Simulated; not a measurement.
Fr2+, configuration [Hg] 6p5 (the NIST ground configuration).

Calculated with a radial shooting solver on a logarithmic mesh with Libxc functionals: Dirac Kohn-Sham, PBE, spin-unpolarised, spherical densities, finite nucleus; open shells are shared between the two j in proportion to 2j + 1; Fermi nuclear charge, rms radius 5.6951 fm.

Energy parts (hartree):
total: -24317.4200
kinetic: 28949.1607
electron-nucleus: -62004.0143
Hartree: 9169.8026
exchange-correlation: -432.3690

Orbitals (lengths in bohr, moments of r in powers of bohr; <r^-3> diverges for s and p1/2; r(max) is where P^2 peaks):
orbital     occ.  eigenvalue (hartree)  <r^-3>    r(max)       <r^4>   <1/r>
1s1/2          2             -3715.983       -  0.008954   2.628e-07   111.3
2s1/2          2             -679.6581       -   0.05277  0.00003665   27.82
2p1/2          2             -654.6169       -   0.03816  0.00002126   27.79
2p3/2          4             -547.7220   28870   0.04646  0.00003694   21.36
3s1/2          2             -168.0710       -    0.1486    0.001311   10.17
3p1/2          2             -156.6088       -    0.1380    0.001122   10.09
3p3/2          4             -132.3543    6991    0.1546    0.001681   8.398
3d3/2          4             -113.6677    1236    0.1195    0.001082   8.300
3d5/2          6             -108.6126   980.7    0.1239    0.001217   7.941
4s1/2          2             -41.10256       -    0.3322     0.02757   4.345
4p1/2          2             -36.01204       -    0.3288     0.02851   4.237
4p3/2          4             -29.87651    1782    0.3617     0.04155   3.654
4d3/2          4             -21.62007   291.0    0.3509     0.04555   3.467
4d5/2          6             -20.47827   225.1    0.3606     0.05073   3.341
4f5/2          6              -9.68599   52.91    0.3122     0.06262   3.044
4f7/2          8              -9.40597   49.85    0.3165     0.06615   2.996
5s1/2          2              -8.69916       -    0.7052      0.5628   1.873
5p1/2          2              -6.82768       -    0.7313      0.7086   1.758
5p3/2          4              -5.51307   378.9    0.8044       1.057   1.546
5d3/2          4              -2.80538   47.58    0.8930       2.156   1.302
5d5/2          6              -2.62238   36.20    0.9189       2.453   1.256
5f5/2          0              -0.25835   1.283     1.729       245.4  0.4972
5f7/2          0              -0.25229   1.135     1.809       275.4  0.4794
6s1/2          2              -1.60273       -     1.574       16.54  0.7536
6p1/2    1.66667              -1.12060       -     1.756       29.08  0.6534
6p3/2    3.33333              -0.93504   52.12     1.963       45.67  0.5742
7s1/2          0              -0.44551       -     3.762       471.2  0.3123

The highest occupied level is 6p3/2 at -25.444 eV. The density falls to 0.001 e/bohr^3 at r = 3.98 bohr. For comparison, the ionisation energy in NIST's Atomic Spectra Database is 34 eV (semi-empirical). In exact Kohn-Sham theory the highest level is minus the ionisation energy, but local and semilocal functionals leave it too shallow, through self-interaction and a potential that decays too fast; potentials with the right tail come closer.

Beside tabulated values, note that spin-unpolarised runs miss the spin-polarisation part of the exchange energy of open shells.

The run behind this took 0.25 s of wall time on one thread (processor not recorded).
